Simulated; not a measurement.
The bohrium ion Bh12+, 95 electrons, occupied as [Rn] 5f8 6f1 (not the ground configuration). Calculated with a radial shooting solver on a logarithmic mesh with Libxc functionals: Dirac Kohn-Sham, BLYP, spin-unpolarised, spherical densities, point nucleus; open shells fill j = l - 1/2 first.

Normalised radial functions P(r) = r R(r) (large component), r in bohr:

r,6s1/2
0.001142,0.1462
0.001787,0.1742
0.002797,0.1937
0.004378,0.1894
0.006798,0.1392
0.01064,0.0198
0.01665,-0.1558
0.02586,-0.2786
0.04047,-0.1512
0.06335,0.2505
0.09915,0.3235
0.154,-0.3351
0.241,-0.3115
0.3771,0.7129
0.5856,-0.0910
0.9166,-1.2673
1.435,-0.5912
2.245,-0.0510
3.486,-0.0005
5.457,0.0000

6s1/2: eigenvalue -302.27 eV, 5 radial nodes at r = 0.0112, 0.0487, 0.127, 0.275, 0.572 bohr, <r> = 0.970 bohr, 90 % of the charge inside 1.35 bohr.

The run behind this took 0.21 s (wall time) on one thread (processor not recorded).
